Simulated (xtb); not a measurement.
F3Lu, singlet, from a rough starting geometry (GFN-xTB shapes and energies of metal compounds can be far from the true ones).

Here is a job for xtb.
```
$ xtb mol.xyz --gfn 2 --opt vtight --json

# file mol.xyz
4

Lu    -0.01039271     0.00685606    -0.00706300
F     -1.61940367    -0.96141240     0.03094194
F     -0.02639636     1.71538673    -0.67945059
F      1.60501702    -0.79607303     0.63902147
```

**Question.** What does this run give for the total energy at the end of the optimisation, dipole moment?

**Answer.** 
```
Quantity                                             Value
-------------------------------------------  -------------
total energy at the end of the optimisation  -30.820422 Ry
dipole moment                                       0.03 D
```

The molecule ends almost exactly planar, with three equal Lu–F bonds. In the ideal planar shape the dipole moment is zero by symmetry, so the small value is only what the optimisation leaves over.
